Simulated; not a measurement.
HFSi, SMILES `F[SiH]` (charge 0, multiplicity 3).

Cartesian coordinates (Å):
SMILES: F[SiH]
```xyz
3

F      1.3319    -0.2321     0.0000
Si    -0.0654     0.5597     0.0000
H     -1.2665    -0.3276     0.0000
```
Charge 0, spin multiplicity 3.

Frozen-core energies in 6-31g from the program at a geometry from PBE0-D3(BJ)/def2-TZVP; the HF reference has <S^2> = 2.00 and the T1 diagnostic is 0.016.

```tsv
level	energy (Ha)
HF	-388.83066
MP2	-388.98498
CCSD	-388.99346
CCSD(T)	-388.99558
```

Problem. Estimate the energies of CCSDT, CCSDT(Q) and CCSDTQ, and give each level's difference from CCSDTQ.

Solution. 
```json
[
 {"level": "MP2", "energy (Ha)": "-388.98498", "difference from CCSDTQ (mHa)": "11.30"},
 {"level": "CCSD", "energy (Ha)": "-388.99346", "difference from CCSDTQ (mHa)": "2.82"},
 {"level": "CCSD(T)", "energy (Ha)": "-388.99558", "difference from CCSDTQ (mHa)": "0.70"},
 {"level": "CCSDT", "energy (Ha)": "-388.99590", "difference from CCSDTQ (mHa)": "0.37"},
 {"level": "CCSDT(Q)", "energy (Ha)": "-388.99632", "difference from CCSDTQ (mHa)": "-0.04"},
 {"level": "CCSDTQ", "energy (Ha)": "-388.99628", "difference from CCSDTQ (mHa)": "0.00"}
]
```
